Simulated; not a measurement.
`[CH3][Sn]([F])([F])[Br]` → `FBr` + `[CH3][Sn][F]` at 500 K and 1 bar (stannylene formation by 1,1-elimination).

Calculated with an electronic-structure code (gas phase, PBE0-D4/def2-TZVP geometries, no zero-point term in ΔE). CCSD(T)/CBS adds triple-zeta CCSD(T) − MP2 to the extrapolated MP2 energy (def2 sets, frozen cores). def2 core potentials past Kr. For Br, Sn outer-core shells are correlated without core-valence functions, which leaves a few kJ/mol of doubt a bond. Scalar relativity is left out up to krypton.

| species | CCSD(T)/CBS energy (Eh) | H − E (kJ/mol) | S (J/(mol·K)) |
| --- | --- | --- | --- |
| `[CH3][Sn]([F])([F])[Br]` | -3026.91793 | 155.7 | 457.5 |
| `FBr` | -2673.03720 | 20.0 | 246.2 |
| `[CH3][Sn][F]` | -353.71142 | 126.2 | 354.6 |

H − E and S are ideal-gas, rigid-rotor, harmonic terms from PBE0-D4/def2-TZVP. 1 Eh = 2625.50 kJ/mol, R = 8.31446 J/(mol·K).

**Question.** By hand: ΔE, ΔH, ΔS and ΔG.

**Answer.** ΔE = (-2673.03720) + (-353.71142) − (-3026.91793) = 0.16931 Eh = 444.5 kJ/mol. Δ(H − E) = 20.0 + 126.2 − 155.7 = -9.5, so ΔH = 435.0 kJ/mol. ΔS = 246.2 + 354.6 − 457.5 = 143.3 J/(mol·K). ΔG = 435.0 − 500 × (143.3)/1000 = 363.4 kJ/mol.

**Question.** By hand: the equilibrium constant, and the temperature at which ΔG would vanish if ΔH and ΔS stayed fixed.

**Answer.** log₁₀ K = −ΔG/(RT ln 10) = -38.0. ΔG = 0 at ΔH/ΔS = 3036 K, far beyond where these terms or the molecules hold.

The number of gas molecules changes by +1, which sets the sign of ΔS. A doubt of 5 kJ/mol in ΔE shifts log₁₀ K by 0.5 here. Modes under 60 cm⁻¹, often nearly free rotors, make the harmonic entropy too high. These are equilibria of isolated gas molecules and say nothing of rates. Largest T1 diagnostic: 0.015 (customary marks: 0.02 for closed shells, 0.045 for open ones).

Wall times of runs on species here (2 to 8 atoms): PBE0-D4/def2-TZVP relaxation (3 runs), 2.9 to 25 s each; PBE0-D4/def2-TZVP vibrational analysis (3 runs), 7 s to 2.6 min each. They ran on 2 to 4 threads of AMD EPYC 7R13 or Arm Neoverse V2 (where recorded). Some hosts were shared with other jobs. The program was a development build.
